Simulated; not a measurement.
C₆H₁₃CuN₂⁺, that is Cu(amdMe)(C2H4) with one electron fewer. The state is a doublet with charge 1. Geometry PBE-D4/def2-SVP, that of the neutral singlet; atoms count from 1.

```xyz
22

Cu    0.003   -0.830   -1.045
N     0.977   -0.220    0.599
C     2.127   -0.422    1.435
C     0.016    0.680    0.838
C    -0.010    1.624    2.015
N    -0.940    0.665   -0.100
C    -2.090    1.522   -0.068
H     2.767    0.488    1.546
H     2.771   -1.207    0.990
H     1.877   -0.766    2.469
H     0.061    2.676    1.668
H     0.817    1.435    2.723
H    -0.971    1.534    2.563
H    -2.687    1.380   -0.991
H    -1.836    2.610   -0.015
H    -2.778    1.317    0.791
C    -0.623   -1.733   -2.708
C     0.590   -2.292   -2.265
H    -1.586   -2.229   -2.497
H    -0.641   -0.992   -3.525
H     1.550   -2.001   -2.726
H     0.606   -3.238   -1.698
```

**Question.** Estimate the Mulliken populations from the PBE0/def2-TZVP orbitals of the program.

**Answer.** 
```csv
atom,charge (e),spin (α − β),d electrons
Cu1,0.04,0.01,9.70
N2,-0.08,0.56,–
C3,-0.40,-0.04,–
C4,0.32,-0.21,–
C5,-0.40,0.01,–
N6,-0.08,0.57,–
C7,-0.37,-0.04,–
H8,0.20,0.04,–
H9,0.18,0.00,–
H10,0.20,0.04,–
H11,0.18,-0.01,–
H12,0.18,0.00,–
H13,0.18,-0.01,–
H14,0.18,0.00,–
H15,0.18,0.04,–
H16,0.19,0.05,–
C17,-0.21,-0.01,–
C18,-0.20,-0.01,–
H19,0.18,0.00,–
H20,0.18,0.00,–
H21,0.18,0.00,–
H22,0.18,0.00,–
```
Mulliken values depend strongly on the basis.

**Question.** Where does the spin sit?

**Answer.** Summed by element: Cu 0.01, N 1.13, C -0.29, H 0.15, of 1 unpaired in all. Largest on single atoms: N6 0.57, N2 0.56, C4 -0.21.

**Question.** And the Mayer bond orders between heavy atoms (over 0.3)?

**Answer.** Cu1–N2 0.54 (2.01 Å); Cu1–N6 0.54 (2.00 Å); Cu1–C17 0.57 (1.99 Å); Cu1–C18 0.57 (1.99 Å); N2–C3 0.97 (1.44 Å); N2–C4 1.30 (1.34 Å); C4–C5 1.00 (1.51 Å); C4–N6 1.28 (1.34 Å); N6–C7 0.98 (1.43 Å); C17–C18 1.44 (1.41 Å).
